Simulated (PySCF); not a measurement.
Telling isomers of C₇H₉Cl apart by NMR

[PySCF: σ from GIAO-PBE0/pcSseg-1; structure optimised with GFN2-xTB; in vacuum; non-relativistic Hamiltonian; one computed conformer; one averaged value for each set of equivalent atoms]

Shifts are taken against calculated references (same method and geometry level): TMS for 1H (31.72 ppm), 13C (186.93 ppm). Where no couplings were computed, multiplicities follow the n + 1 count of equivalent neighbours, and m marks all less simple cases (inequivalent or close neighbours, rings, F or P nearby). Shifts are as computed. Against solution values, carbons near 30 ppm lie about +3 ppm off and those near 130 ppm about +5 ppm; carbons on Cl a further +6 ppm. Of 1211 compounds with measured shifts, 218 miss one by over three times the rms of a fit or turn the order of signals round; such compounds aren't used in these exercises. Carbons bonded to Cl come out too deshielded.

(1) Tabulate the signals of `Cl[C@@]12C=C[C@@H](CC1)C2`, `CC1=CC(Cl)=CCC1` and their relative energies.

(2) What is the quickest way to tell Cl[C@@]12C=C[C@@H](CC1)C2 from CC1=CC(Cl)=CCC1?

Results:

(1) 
```tsv
SMILES	carbon types	δC	δH	E rel. (kcal/mol)
Cl[C@@]12C=C[C@@H](CC1)C2	1×C 3×CH 3×CH2	148.8, 144.2, 77.2, 61.9, 43.7, 37.7, 30.6	6.43 (m, 1H), 6.31 (m, 1H), 2.69 (m, 1H), 2.02 (m, 1H), 2.02 (m, 1H), 1.76 (m, 1H), 1.58 (m, 1H), 1.47 (m, 1H), 1.26 (m, 1H)	0.7
CC1=CC(Cl)=CCC1	2×C 2×CH 2×CH2 1×CH3	147.1, 142.0, 129.3, 125.5, 30.6, 27.9, 26.3	5.91 (s, 1H), 5.79 (t, 1H), 2.32 (m, 2H), 2.03 (m, 2H), 1.96 (s, 3H)	0.0
```

Energies are electronic energies at PBE0/pcSseg-1 on these geometries, without zero-point or thermal terms, each for the one conformer computed, which needn't be the lowest.

(2) Both give the same number of carbon signals, but DEPT or the intensities differ. The first has an allylic fully substituted sp3 carbon bonded to Cl (C) at 77.2 ppm, the second a fully substituted alkene carbon (C) at 147.1 ppm. Their most deshielded carbons lie at 148.8 and 147.1 ppm. In the proton spectra the most deshielded non-exchanging signals are 6.43 (m, 1H) and 5.91 (s, 1H).

Run times: of two timed runs behind this (PBE0/pcSseg-1 NMR shielding; inputs of 17 atoms), the shorter took 26 s of wall time and the longer 2.8 min, on one thread of Intel Xeon at 2.5 GHz (where recorded). Some hosts were shared with other jobs, which can slow a run.
